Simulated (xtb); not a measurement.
Intended: F4Ti, triplet, geometry from GFN2-xTB (such geometries of metal compounds can be far from the true shape) (the triplet is an excited state: TiF4 is d0, with a closed-shell singlet ground state), atoms displaced at random by about 0.06 Å a coordinate, GFN2-xTB in xtb 6.7.1.

Input for xtb:
```
$ xtb mol.xyz --gfn 2 --chrg 0 --uhf 2 --opt --alpb df --json

# file mol.xyz
5

Ti    -0.00482288    -0.11035847    -0.14253770
F      1.20329731     0.34321168    -1.13841908
F      1.05796666    -0.49413893     1.21631303
F     -1.25710626    -0.41150006    -1.23154603
F     -1.13461922     0.80922070     1.21326721
```

The log (banner, timings and long lists left out):

```
   ID    Z sym.   atoms
    1   22 Ti     1
    2    9 F      2-5

           -------------------------------------------------
          |                Calculation Setup                |
           -------------------------------------------------

########################################################################
[ERROR] Program stopped due to fatal error
-2- Could not setup defaults
-1- solv_model_loadInternalParam: solvent: 'df' is not parametrized
########################################################################
```

Q: Find the mistake and give the fix.

A: The solvent name is misspelt. The program stops before any SCF cycle: `-1- solv_model_loadInternalParam: solvent: 'df' is not parametrized`. Mend: a solvent from the ALPB list, or none as in the mended run.
```diff
-$ xtb mol.xyz --gfn 2 --chrg 0 --uhf 2 --opt --alpb df --json
+$ xtb mol.xyz --gfn 2 --chrg 0 --uhf 2 --opt --json
```
The mended run converges to -20.71299 Eh.
